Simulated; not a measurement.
Reactions of FH₃InNS, SMILES `[NH2][In]([F])[SH]`.

Computed with an electronic-structure code on PBE0-D4/def2-TZVP structures; ΔE is electronic, products minus reactants. CCSD(T)/CBS adds triple-zeta CCSD(T) − MP2 to the extrapolated MP2 energy (def2 sets, frozen cores). This one scheme is used for every species, atoms too. DFT in def2-TZVPP. Open shells (•) are unrestricted, without spin–orbit coupling. Spin–orbit coupling would lower the free atoms: a little for F, S; strongly for In. Elements past krypton have def2 core potentials. Bonds to Br, Hf, In, Zr are less sure, by a few kJ/mol each and by 10 to 20 or more in all where they break to atoms, as the def2 sets lack core-valence functions. Scalar relativity is left out up to krypton. Each species was taken in one conformer, which may not be the lowest.

| reaction | MP2/CBS(def2) (eV) | ωB97X-V (eV) | HF/CBS(def2) (eV) | PBE0-D4 (eV) |
| --- | --- | --- | --- | --- |
| `[NH2][In]([F])[SH]` + H₂ → `[F][InH][SH]` + NH₃ | -0.05 | -0.23 | -0.40 | -0.26 |
| `[NH2][In]([F])[SH]` + CH₃OH → `C[O][In]([NH2])[F]` + H₂S | 0.75 | 0.73 | 0.81 | 0.84 |
| `[NH2][In]([F])[SH]` + `[NH2][Zr]([OH])([Cl])[Cl]` → `[NH2][In]([OH])[SH]` + `[NH2][Zr]([F])([Cl])[Cl]` | -0.03 | -0.03 | 0.04 | -0.04 |
| `[NH2][In]([F])[SH]` → F• + 3 H• + In• + N• + S• | 22.17 | 21.73 | 13.93 | 21.27 |
| `[NH2][In]([F])[SH]` + CH₃OH → `C[O][In]([NH2])[SH]` + H–F | 0.32 | 0.49 | 0.61 | 0.44 |
| `[NH2][In]([F])[SH]` + `[OH][Hf]([OH])([OH])[Br]` → `[NH2][In]([F])[Br]` + `[OH][Hf]([OH])([OH])[SH]` | 0.38 | 0.35 | 0.33 | 0.35 |
| `[NH2][In]([F])[SH]` + `CC[SiH2]O[SiH3]` → `[NH2][In]([SH])[O][SiH3]` + `CC[SiH2]F` | -0.17 | -0.08 | -0.08 | -0.07 |
| `[NH2][In]([F])[SH]` + CH₃OH → `C[O][In]([F])[SH]` + NH₃ | -0.09 | -0.10 | -0.08 | -0.06 |
| `[NH2][In]([F])[SH]` + `O[SiH3]` → `[F][In]([SH])[O][SiH3]` + NH₃ | -0.31 | -0.31 | -0.41 | -0.27 |
| `[NH2][In]([F])[SH]` + H₂S → `[NH2][In]([SH])[SH]` + H–F | -0.39 | -0.19 | -0.17 | -0.34 |

Task: Give the CCSD(T)/CBS values in the same order. (An estimate is asked.)

Result: The calculation gave: -0.14, 0.72, -0.03, 21.73, 0.36, 0.35, -0.15, -0.10, -0.33, -0.32 eV.

Largest T1 diagnostic: 0.016, for `C[O][In]([F])[SH]`.

Wall-clock times of runs on species here (2 to 15 atoms): PBE0-D4/def2-TZVPP single point (22 runs), 0.05 to 15 s each on 2 to 4 threads, plus one NVIDIA H100 GPU for one of the runs; PBE0-D4/def2-TZVP vibrational analysis (19 runs), 0.15 s to 6.7 min each on 2 to 4 threads, plus one NVIDIA H100 GPU for 3 of the runs. They ran on various AMD EPYC, Arm Neoverse and Intel Xeon processors (where recorded). Some hosts and some GPUs were shared, so the times are rough. The program was a development build.
